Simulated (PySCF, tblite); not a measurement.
Isomers of C2H10SSi2, one GFN2-xTB conformer each. Single-point energies are computed at PBE0/pcSseg-1 (PySCF, gas phase, no added dispersion term), electronic only.

```
           SMILES  GFN2-xTB relative energy (kcal/mol)
[SiH3]C([SiH3])CS                                 18.9
  [SiH3]CC[SiH2]S                                  0.0
```

Conformers: `[SiH3:1][CH:2]([SiH3:3])[CH2:4][SH:5]` with Si1–C2–C4–S5 -179°, C2–C4–S5–H -59°; `[SiH3:1][CH2:2][CH2:3][SiH2:4][SH:5]` with Si1–C2–C3–Si4 -178°, C2–C3–Si4–S5 -62°, C3–Si4–S5–H 50°.

Q: What does PBE0/pcSseg-1 give for the same structures?

A: 
```csv
SMILES,PBE0/pcSseg-1 E (Eh),PBE0/pcSseg-1 (kcal/mol),GFN2-xTB (kcal/mol),point group
[SiH3]CC[SiH2]S,-1058.89002,0.0,0.0,C1
[SiH3]C([SiH3])CS,-1058.85103,24.5,18.9,C1
```

Both levels put the same isomer lowest. 

Q: Which frontier levels, dipoles and rotational constants go with these structures?

A: 
```tsv
SMILES	HOMO (eV, PBE0/pcSseg-1)	LUMO (eV)	dipole (D)	A, B, C (MHz)
[SiH3]CC[SiH2]S	-7.25	0.28	1.87	5288, 861.5, 777.2
[SiH3]C([SiH3])CS	-6.96	0.15	1.48	3211, 1416, 1041
```

Q: What happens when harmonic zero-point energies from GFN2-xTB frequencies are added?

A: 
```tsv
SMILES	ZPE (kcal/mol)	electronic (kcal/mol)	with ZPE (kcal/mol)
[SiH3]CC[SiH2]S	65.3	0.0	0.0
[SiH3]C([SiH3])CS	63.5	24.5	22.7
```

The zero-point energies span 1.8 kcal/mol. The order is unchanged.

Wall time of the runs with 15 atoms in the input: PBE0/pcSseg-1 NMR shielding in PySCF (2 runs), 37 to 47 s each. They ran on one thread of Arm Neoverse N1. The times give a sense of scale. The hosts were shared with other jobs.
